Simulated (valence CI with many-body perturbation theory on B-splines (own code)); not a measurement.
# Questions on Ts²⁺

Calculated by relativistic CI+MBPT: five valence electrons over a frozen Dirac-Fock core [Rn] 5f14 6d10, a basis of 9 s, 9 p, 8 d, 6 f, 3 g, 1 h functions for each j, with the one-electron correlation potential Σ1 (screened to all orders), the two-electron term Σ2, the three-electron term Σ3, Breit, model QED; selected single and double excitations, second order for the rest, scaled by the run's own slope (own B-spline code, finite nucleus).

No measured levels were compared; by estimate levels hold to about 250 cm⁻¹ or 0.2 % of their energy and the worst to 1 %, as in measured heavy ions of charge 2 to 7. Among the levels kept, up to 340 cm⁻¹ of a level comes from second order outside the variational space, and about a tenth of that is noise between levels of different J, which matters for small intervals. The list stops below the first excitations out of the core. The start configuration was taken from a lighter ion of the sequence.

Levels are named by their leading jj configuration (3d3/2^4 stands for four electrons in 3d with j = 3/2), which in mixed levels can hold well under half, so a name can repeat and another be missing.

Rates and lifetimes use the calculated energies. Strong lines usually hold to 10 to 20 %, long lifetimes can be off by a factor of two.

(1) What is the ground level?

(2) Among levels below 114190 cm⁻¹, which E1 lines absorb most strongly from the ground level?

(3) What are the static dipole polarisabilities of the lowest levels?

(4) How well does LS coupling describe the low levels?

(5) What is the ionisation energy?

Answers

(1) (7s^2 7p1/2^2 7p3/2) J=3/2, composition 46 % 7s²7p³ ²P° + 27 % 7s²7p³ ⁴S° + 26 % 7s²7p³ ²D°, g = 1.372.

(2) to (7s^2 7p1/2^2 7d5/2) J=5/2 at 118.3 nm, f = 0.763; to (7s^2 7p1/2^2 8s) J=1/2 at 162.9 nm, f = 0.251; to (7s^2 7p1/2^2 7d3/2) J=3/2 at 126.5 nm, f = 0.0795.

(3) (7s^2 7p1/2^2 7p3/2) J=3/2 17.7 (tensor -3.4) bohr³, of which the core gives 3.20.

(4) Among the lowest 11 levels the leading LS term, summed over configurations, holds 52 % on average. For single configurations the figures are 48 % in LS and 93 % in jj coupling. Terms mix most in the J = 3/2 level at 100043 cm⁻¹, where the leading one holds 33 %.

(5) 22.553 eV.

The calculation behind this took 2.5 min of wall time on one thread of Arm Neoverse V2. The host was shared, so the time is rough.
